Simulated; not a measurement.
Effect of the nuclear size on the bohrium ion Bh2+, [Rn] 5f14 6d4 7s1. Method: Dirac Kohn-Sham, relativistic LDA (MacDonald-Vosko exchange, VWN5 correlation), spin-unpolarised, spherical densities, finite nucleus; open shells are shared between the two j in proportion to 2j + 1; Fermi nuclear charge, rms radius 5.97 fm; computed with a radial shooting solver on a logarithmic mesh with Libxc functionals. The rms radius is varied about that value; shifts are against it.

| rms radius (fm) | total energy shift (eV) | density at nucleus (e/bohr^3) | 1s1/2 shift (meV) | 2s1/2 shift (meV) | 6s1/2 shift (meV) | 6p1/2 shift (meV) | 7s1/2 shift (meV) | 6d5/2 shift (meV) | 7p1/2 (empty) shift (meV) |
|---|---|---|---|---|---|---|---|---|---|
| 5.0773 | -444 | 2.509e+07 | -161000 | -32300 | -140 | -12.7 | -18.7 | 4.25 | -0.455 |
| 5.5731 | -200 | 2.324e+07 | -72600 | -14500 | -62.8 | -5.75 | -8.43 | 1.91 | -0.207 |
| 5.9733 | 0 | 2.196e+07 | 0.000 | 0.000 | 0.000 | 0.000 | 0.000 | 0.000 | 0.000 |
| 6.5408 | 288 | 2.038e+07 | 105000 | 20900 | 90.3 | 8.33 | 12.1 | -2.76 | 0.304 |
| 6.7976 | 420 | 1.975e+07 | 152000 | 30400 | 132 | 12.2 | 17.7 | -4.02 | 0.446 |

Slopes of the eigenvalues against <r^2> in GHz/fm^2, as finite differences over the two radii next to the reference (eigenvalue slopes, not the field-shift constants of lines): 1s1/2 3660000, 2s1/2 730000, 6s1/2 3160, 6p1/2 290, 7s1/2 424, 6d5/2 -96.4, 7p1/2 (empty) 10.5.

Timing: 5 timed runs behind this took 0.22 s of wall time each, on one thread (processor not recorded).
